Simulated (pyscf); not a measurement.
F–C•(F)–Si(F)(F)–O–Si(F)(F)–F → F–Si•(F)–C(F)(F)–O–Si(F)(F)–F (group migration; doublet surface; O–Si broken, C–O formed). Optimised with ωB97X-D3(BJ)/def2-SVP in PySCF. Energies in kJ/mol from the reactant's lowest minimum found.

```
level                      barrier  reaction energy
----------------------  ----------  ---------------
ωB97X-D3(BJ)/def2-TZVP       298.0           +179.6
PBE/def2-TZVP                260.0           +153.9
B3LYP-D3(BJ)/def2-TZVP  (withheld)       (withheld)
PBE0-D3(BJ)/def2-TZVP   (withheld)           +165.6
M06-2X/def2-TZVP             284.0           +170.3
HF/def2-TZVP                 342.6           +201.1
```

**Question.** What belongs in the gaps?

**Answer.** 
- B3LYP-D3(BJ)/def2-TZVP, barrier: 289.5
- B3LYP-D3(BJ)/def2-TZVP, reaction energy: +174.6
- PBE0-D3(BJ)/def2-TZVP, barrier: 282.7

The functionals in the table span 38.1 kJ/mol in this barrier, from PBE to ωB97X-D3(BJ)/def2-TZVP. F–C•(F)–Si(F)(F)–O–Si(F)(F)–F lies 21.5 kJ/mol over its isomer F–C•(O–Si(F)(F)–F)–Si(F)(F)–F (electronic energy, ωB97M-D3(BJ)/def2-TZVP). F–Si•(F)–C(F)(F)–O–Si(F)(F)–F lies 199.4 kJ/mol over its isomer F–C•(O–Si(F)(F)–F)–Si(F)(F)–F (electronic energy, ωB97M-D3(BJ)/def2-TZVP). One saddle was located; it need not be the lowest between these sides.
